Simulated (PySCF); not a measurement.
This PySCF input asks for the NMR shieldings of SMILES C=C/C=C(\Br)[Si](F)(F)F, C4H4BrF3Si; the geometry comes from GFN2-xTB.

```python
import basis_set_exchange as bse
import numpy as np
from pyscf import gto, dft
from pyscf.prop import nmr

atoms = """
C    -2.696480    0.338343    0.620697
C    -1.705892    0.099335   -0.236899
C    -0.327079    0.058166    0.168310
C     0.740394   -0.173361   -0.612955
Br    0.521714   -0.498479   -2.493259
Si    2.500795   -0.209230   -0.006141
F     3.441976    0.867687   -0.683512
F     3.237134   -1.590911   -0.236391
F     2.564353    0.068977    1.553915
H    -3.724414    0.366592    0.304679
H    -2.508273    0.513232    1.667649
H    -1.916138   -0.073461   -1.283307
H    -0.132479    0.233597    1.219487
"""
names = dict.fromkeys(["C", "Br", "Si", "F", "H"], "pcSseg-1")
basis = {el: gto.basis.parse(bse.get_basis(n, elements=[el], fmt="nwchem")) for el, n in names.items()}
mol = gto.M(atom=atoms, basis=basis, charge=0, verbose=0)
mf = dft.RKS(mol, xc="PBE0")
mf.grids.level = 2
mf.grids.alignment = dft.numint.BLKSIZE   # the property module wants whole blocks of grid points
mf.conv_tol = 1e-9
mf.kernel()

calc = nmr.RKS(mf)   # GIAO
C = mf.mo_coeff
Co = C[:, mf.mo_occ > 0]
resp = mf.gen_response(singlet=True, hermi=2)
def vind(x):   # induced exchange potential for any number of trial vectors
    d = np.einsum("pi,xij,qj->xpq", C, 2 * x.reshape(-1, C.shape[1], Co.shape[1]), Co, optimize=True)
    return np.einsum("xpq,pi,qj->xij", resp(d - d.transpose(0, 2, 1)), C, Co, optimize=True).ravel()
mo1, _ = nmr.rhf.solve_mo1(calc, with_cphf=vind)
sigma = calc.kernel(mo1)
for i, s in enumerate(sigma):   # ppm
    print("%2d %-2s %9.2f" % (i, mol.atom_pure_symbol(i), np.trace(s) / 3))
```

Task: What does it print?

Result: 
```
 0 C      49.05
 1 C      46.79
 2 C      28.40
 3 C      57.84
 4 Br   2092.22
 5 Si    427.68
 6 F     324.23
 7 F     324.22
 8 F     333.37
 9 H      25.58
10 H      25.69
11 H      24.24
12 H      24.50
```

These numbers come from an equivalent density-fitted implementation of the same equations, which agrees with the script to about 0.01 ppm for H and up to a few tenths of a ppm for heavy atoms, so last digits may differ.

Relativistic effects, spin–orbit coupling among them, are left out; they matter for Br and for the light atoms bonded to it.

Size and cost of the density-fitted run: 204 basis functions, 69 s wall time on 1 thread of an Arm Neoverse N1, shared host; peak memory 1 GiB.
